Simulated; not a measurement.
Coupled-cluster diagnostics for Os(C5H4Me)(CO)2Ph (C₁₄H₁₂O₂Os).

Geometry of the singlet (PBE-D4/def2-SVP):

```
atom   x (Å)   y (Å)   z (Å)
  C1  -1.902  -1.792  -0.743
  C2  -2.020  -2.840  -1.811
  C3  -1.901  -2.008   0.674
  C4  -1.877  -0.721   1.339
  C5  -1.868   0.287   0.325
  C6  -1.867  -0.355  -0.956
  C7   1.233  -1.448  -1.273
  C8   1.267  -1.704   1.380
  C9   1.085   0.901   0.307
 C10   1.384   1.689  -0.828
 C11   1.897   2.991  -0.700
 C12   2.131   3.541   0.570
 C13   1.848   2.771   1.708
 C14   1.335   1.469   1.577
 O15   1.882  -1.769  -2.191
 O16   1.952  -2.190   2.192
Os17   0.093  -0.953   0.126
 H18  -1.452  -2.560  -2.720
 H19  -3.082  -2.971  -2.107
 H20  -1.643  -3.818  -1.458
 H21  -1.939  -2.987   1.168
 H22  -1.892  -0.548   2.421
 H23  -1.814   1.369   0.499
 H24  -1.883   0.150  -1.930
 H25   1.216   1.286  -1.839
 H26   2.121   3.577  -1.605
 H27   2.538   4.559   0.671
 H28   2.031   3.183   2.713
 H29   1.128   0.889   2.490
```

In the def2 sets Os takes a core potential; there is no spin–orbit coupling. Correlated methods freeze 16 core orbitals; core or outer-core shells of Os are correlated, in sets that lack core-valence functions.

Problem. Estimate the CCSD(T) correlation energy, the shares of MP2 and (T), T1 and the reference's ⟨S²⟩ for: charge 0, singlet, own geometry in def2-SVP; and the rough time on 2 threads of AMD EPYC 7R13 on a shared host and a share (18 GiB) of an NVIDIA H100 80GB HBM3.

Solution. 
| state | basis | correlation (eV) | MP2 share (%) | (T) share (%) | T1 | ⟨S²⟩ (pure) | wall time | remarks |
| --- | --- | --- | --- | --- | --- | --- | --- | --- |
| charge 0, singlet, own geometry | def2-SVP | -76.736 | 96.1 | 4.8 | 0.018 | 0.00 (0.00) | 36 s | restricted SCF unstable |
Customary marks for T1 are 0.02 (closed shells), 0.045 (open shells) and about 0.05 (3d metals). T1 stays under 0.02 throughout.
